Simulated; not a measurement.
A single point on C3H5AsO, SMILES `[AsH2]/C=C1/CO1`.

```yaml
crystal:
  periodic: [false, false, false]
  atoms:
    - {symbol: As, position_ang: [0.006026, -2.031376, 0.991380]}
    - {symbol: C, position_ang: [-0.580668, -0.344647, 0.237424]}
    - {symbol: C, position_ang: [0.293132, 0.495022, -0.277317]}
    - {symbol: C, position_ang: [0.747126, 1.691774, -0.916649]}
    - {symbol: O, position_ang: [1.616245, 0.594194, -0.484388]}
    - {symbol: H, position_ang: [-0.838593, -1.925424, 2.257447]}
    - {symbol: H, position_ang: [-1.065606, -2.875834, 0.308650]}
    - {symbol: H, position_ang: [-1.624846, -0.060681, 0.223533]}
    - {symbol: H, position_ang: [0.666185, 1.799526, -1.994043]}
    - {symbol: H, position_ang: [0.864097, 2.606345, -0.343236]}
basis:
  gaussian: {orbitals: def2-TZVPP}
hamiltonian: {xc: pbe}
correlation: {method: rpa}
```

```sh
$ dft run in.yaml --threads 4 --pin off --events-out ev --progress --plain
```

Output, abridged:

```
Functional definition: PBE
1486 factors; integrals over basis functions are off by at most 1.0e-3 eV
mean field evaluation 1: about -66055.2494 eV, gradient 6.6e1 eV
mean field evaluation 2: about -66055.2392 eV, gradient 6.6e1 eV
mean field evaluation 4: about -66064.0452 eV, gradient 1.9e1 eV
mean field evaluation 8: about -66065.0829 eV, gradient 6.0e-1 eV
mean field evaluation 16: about -66065.0838 eV, gradient 8.3e-4 eV
mean field -66065.08380293 eV, -2427.8470492355 hartree, gradient 6.8e-6 eV, S^2 0.000000; 0 other end points of the search recorded, 0 dependent functions left out
13 core orbitals not correlated: weight in the atoms' cores, before any rotation towards them, 1.000 or more for the frozen orbitals, at most 0.000 for the correlated occupied ones
reference -66000.92041282 eV, -2425.4890881405 hartree; 19, 19 occupied and 210, 210 virtual orbitals, 1486 factors
Total energy: -66043.17185952 eV, -2427.0418001676 hartree
```

Hardware: 4 threads of a server CPU on a shared host. Wall time 5.5 s, peak host memory 0.56 GiB.
